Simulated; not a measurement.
All-electron atom: Ni17+ in [Ne] 3s1. All-electron calculation, non-relativistic Kohn-Sham, XLYP, spin-polarised, spherical densities, point nucleus; open shells are filled with parallel spins first. Program: a radial shooting solver on a logarithmic mesh with Libxc functionals.

Local quantities along the radius. ELF = 1/(1 + alpha^2) is the electron localisation function; alpha = (tau - tau_W)/tau_unif compares the Pauli kinetic energy density with that of the uniform gas (summed over spins).

```
   r/bohr * ELF (the largest magnitude, 1, reaches the edge; | marks zero)
 0.003883 |                                                      *
 0.004858 |                                                      *
 0.006078 |                                                      *
 0.007604 |                                                      *
 0.009513 |                                                      *
  0.01181 |                                                      *
  0.01477 |                                                      *
  0.01848 |                                                      *
  0.02312 |                                                      *
  0.02892 |                                                     *
   0.0359 |                                                    *
  0.04491 |                                                *
  0.05618 |                                    *
  0.07029 |                    *
  0.08794 |              *
   0.1091 |                   *
   0.1365 |                                  *
   0.1708 |                                            *
   0.2137 |                                               *
   0.2674 |                                             *
   0.3345 |                               *
   0.4151 |        *
   0.5194 |            *
   0.6498 |                                              *
   0.8129 |                                                      *
    1.017 |                                                      *
    1.262 |                                                      *
    1.579 |                                                      *
```

On this mesh the ELF has minima near r = 0.088, 0.46 bohr, which separate the shells, and maxima near 0.21 (0.87).

Self-consistent cycle (total energy in hartree, residual of the potential): 1: -1354.015565, 3e+01; 2: -1357.742990, 2e+01; 3: -1360.862155, 3e-01; 4: -1360.865664, 2e-01; 5: -1360.866134, 6e-03; 6: -1360.866135, 5e-05; 7: -1360.866135, 7e-05; 8: -1360.866135, 3e-05; 9: -1360.866135, 3e-07; 10: -1360.866135, 2e-07; 11: -1360.866135, 5e-08; 12: -1360.866135, 2e-09.

Timing: the calculation behind this took 0.09 s (wall time) on one thread of Arm Neoverse V2. The host was shared with other jobs, which can slow a run.
